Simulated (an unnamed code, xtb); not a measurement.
One start, two levels: [GeH5O4]+ (intended: SMILES [OH][Ge]([OH])([OH])[OH2+]), every atom displaced at random, sigma 0.20 A.

```xyz
10

O      0.7853     1.4754     1.1001
Ge    -0.0202     0.4631    -0.1017
O      0.9370    -0.4358    -1.6013
O     -1.0907     0.8036    -0.4953
O     -0.3737    -1.2720     0.5941
H      1.6667     1.8053     1.1128
H      0.9342    -0.5499    -2.4298
H     -1.6442     1.5626    -0.3010
H     -0.9301    -1.3770     1.4927
H     -0.2642    -2.4751     0.6296
```
Charge +1, spin multiplicity 1.

With GFN2-xTB as run in xtb the first stationary point (minimum) lies 334.5 kcal/mol below the start; the intended bonds are there; point group C1.

Task: What does B3LYP (VWN5)/def2-TZVP, restricted as run in the unnamed code give from the same start?

Result: The same connectivity: the first stationary point (minimum) lies 394.5 kcal/mol below the start; the intended bonds are there; point group C1.
Distances (Å): O1–Ge2 1.725, O1–H6 0.968, Ge2–O3 1.732, Ge2–O4 1.727, Ge2–O5 1.976, O3–H7 0.968, O4–H8 0.969, O5–H9 0.971, O5–H10 0.972; angles (°): Ge2–O1–H6 117.2, O1–Ge2–O3 120.5, O1–Ge2–O4 114.1, O1–Ge2–O5 102.5, O3–Ge2–O4 118.9, O3–Ge2–O5 92.3, O4–Ge2–O5 101.1, Ge2–O3–H7 117.0, Ge2–O4–H8 116.1, Ge2–O5–H9 122.9, Ge2–O5–H10 117.9, H9–O5–H10 110.9.  Bonds are judged by distance (1.2 times the sum of covalent radii, 1.32 for bridging hydrogen, 1.5 where pieces are held stiffly; atoms across a flat four-ring of two O, N, S or halogen bridges, and doubly bridged s-block atoms, are not joined).
